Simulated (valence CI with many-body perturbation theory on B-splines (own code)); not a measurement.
Level structure of Rg98+

Computed by configuration interaction combined with many-body perturbation theory (CI+MBPT): three valence electrons over a frozen Dirac-Fock core [Ne], radial functions for each j: 11 s, 11 p, 10 d, 8 f, 5 g, 2 h, with the one-electron correlation potential Σ1 (screened to all orders), the two-electron term Σ2, the three-electron term Σ3, Breit, model QED; selected single and double excitations, second order for the rest, scaled by the run's own slope (own B-spline code, finite nucleus).

The last digits are not significant, and no measured levels were compared; by estimate large intervals hold to a few tenths of a per cent, small ones and those within an open d or f shell to about a per cent. The start configuration was taken from a lighter ion of the sequence.

Levels 1 to 45 of 175, with energies above the lowest level, (3s^2 3p1/2) J=1/2. "Leading %" is the weight of the configuration and term that name the level; weights of strongly mixed levels are sums over their largest components and can fall short. In the jj column 3d3/2^4 stands for four electrons in 3d with j = 3/2.

```tsv
No.	Configuration	Term	J	E (Ry)	Leading %	Leading jj	Second component
1	3s2 3p	2P°	1/2	0.00	100	3s^2 3p1/2 (100 %)	
2	3s 3p2	4P	1/2	23.93	46	3s 3p1/2^2 (100 %)	33 % 3s 3p2 2S
3	3s2 3p	2P°	3/2	211.37	99	3s^2 3p3/2 (99 %)	
4	3s 3p2	4P	3/2	231.04	84	3s 3p1/2 3p3/2 (98 %)	12 % 3s 3p2 2D
5	3s 3p2	2D	5/2	233.39	65	3s 3p1/2 3p3/2 (100 %)	34 % 3s 3p2 4P
6	3s 3p2	2D	3/2	235.11	33	3s 3p1/2 3p3/2 (66 %)	33 % 3s2 3d 2D
7	3s 3p2	2P	1/2	237.15	67	3s 3p1/2 3p3/2 (100 %)	33 % 3s 3p2 4P
8	3s2 3d	2D	3/2	241.26	64	3s^2 3d3/2 (64 %)	22 % 3s 3p2 2D
9	3s 3p 3d	4F°	3/2	256.67	66	3s 3p1/2 3d3/2 (93 %)	18 % 3s 3p 3d 2D°
10	3s 3p 3d	2F°	5/2	259.25	38	3s 3p1/2 3d3/2 (100 %)	36 % 3s 3p 3d 4F°
11	3p3	2P°	3/2	259.55	31	3p1/2^2 3p3/2 (63 %)	18 % 3p3 2D°
12	3s 3p 3d	4D°	1/2	263.10	52	3s 3p1/2 3d3/2 (100 %)	43 % 3s 3p 3d 2P°
13	3s 3p 3d	2P°	3/2	265.01	21	3s 3p1/2 3d3/2 (70 %)	20 % 3s 3p 3d 4D°
14	3s2 3d	2D	5/2	277.92	99	3s^2 3d5/2 (99 %)	
15	3p2 3d	2D	3/2	285.45	44	3p1/2^2 3d3/2 (99 %)	32 % 3p2 3d 4F
16	3s 3p 3d	4P°	5/2	298.02	38	3s 3p1/2 3d5/2 (100 %)	32 % 3s 3p 3d 4D°
17	3s 3p 3d	2F°	7/2	300.03	42	3s 3p1/2 3d5/2 (100 %)	35 % 3s 3p 3d 4F°
18	3s 3p 3d	2F°	5/2	301.39	49	3s 3p1/2 3d5/2 (100 %)	25 % 3s 3p 3d 2D°
19	3s 3p 3d	2P°	3/2	301.68	40	3s 3p1/2 3d5/2 (99 %)	30 % 3s 3p 3d 2D°
20	3p2 3d	2D	5/2	326.40	37	3p1/2^2 3d5/2 (99 %)	18 % 3p2 3d 4D
21	3s 3p2	4P	5/2	443.82	66	3s 3p3/2^2 (100 %)	34 % 3s 3p2 2D
22	3s 3p2	2S	1/2	448.56	67	3s 3p3/2^2 (100 %)	21 % 3s 3p2 4P
23	3s 3p2	2P	3/2	449.41	57	3s 3p3/2^2 (100 %)	32 % 3s 3p2 2D
24	3p3	2D°	5/2	468.20	44	3s 3p3/2 3d3/2 (56 %)	22 % 3s 3p 3d 4D°
25	3p3	4S°	3/2	469.60	35	3p1/2 3p3/2^2 (64 %)	28 % 3p3 2D°
26	3s 3p 3d	4P°	1/2	470.92	77	3s 3p3/2 3d3/2 (91 %)	10 % 3s 3p 3d 4D°
27	3s 3p 3d	4D°	3/2	471.21	33	3s 3p3/2 3d3/2 (73 %)	17 % 3s 3p 3d 4P°
28	3s 3p 3d	2F°	7/2	471.78	49	3s 3p3/2 3d3/2 (100 %)	42 % 3s 3p 3d 4F°
29	3p3	2P°	1/2	471.96	62	3p1/2 3p3/2^2 (62 %)	19 % 3s 3p 3d 2P°
30	3p3	2D°	5/2	472.45	34	3s 3p3/2 3d3/2 (66 %)	24 % 3s 3p 3d 4F°
31	3s 3p 3d	2D°	3/2	475.85	53	3s 3p3/2 3d3/2 (90 %)	16 % 3s 3p 3d 4P°
32	3s 3p 3d	2F°	5/2	477.10	47	3s 3p3/2 3d3/2 (78 %)	22 % 3p3 2D°
33	3s 3p 3d	2P°	1/2	478.31	48	3s 3p3/2 3d3/2 (71 %)	28 % 3p3 2P°
34	3p2 3d	2F	5/2	492.87	43	3p1/2 3p3/2 3d3/2 (86 %)	32 % 3p2 3d 4F
35	3p2 3d	4F	3/2	494.09	40	3p1/2 3p3/2 3d3/2 (96 %)	25 % 3p2 3d 4D
36	3p2 3d	4D	1/2	494.57	80	3p1/2 3p3/2 3d3/2 (100 %)	16 % 3p2 3d 2P
37	3p2 3d	2G	7/2	495.13	58	3p1/2 3p3/2 3d3/2 (99 %)	25 % 3p2 3d 2F
38	3s 3d2	4F	3/2	497.49	37	3s 3d3/2^2 (56 %)	16 % 3s 3d2 2D
39	3p2 3d	4F	5/2	497.92	24	3p1/2 3p3/2 3d3/2 (72 %)	24 % 3p2 3d 2D
40	3p2 3d	2P	1/2	498.47	26	3p1/2 3p3/2 3d3/2 (72 %)	25 % 3p2 3d 4P
41	3s 3d2	4F	3/2	500.59	31	3p1/2 3p3/2 3d3/2 (59 %)	26 % 3p2 3d 2D
42	3s 3d2	4F	5/2	502.36	22	3s 3d3/2^2 (59 %)	17 % 3s 3d2 2F
43	3s 3d2	4P	1/2	504.55	35	3s 3d3/2^2 (71 %)	26 % 3s 3d2 2S
44	3s 3p 3d	4F°	9/2	506.95	100	3s 3p3/2 3d5/2 (100 %)	
45	3s 3p 3d	2D°	5/2	509.66	44	3s 3p3/2 3d5/2 (100 %)	39 % 3s 3p 3d 4P°
```

The ionisation energy to 3s2 1S_0 of the next ion comes out as 19112 eV. All 175 levels together are meant to be complete up to 831.37 Ry.

Time and hardware: the calculation behind this took 76 s (wall time) on one thread of Arm Neoverse V1. The host was shared with other jobs, which can slow a run.
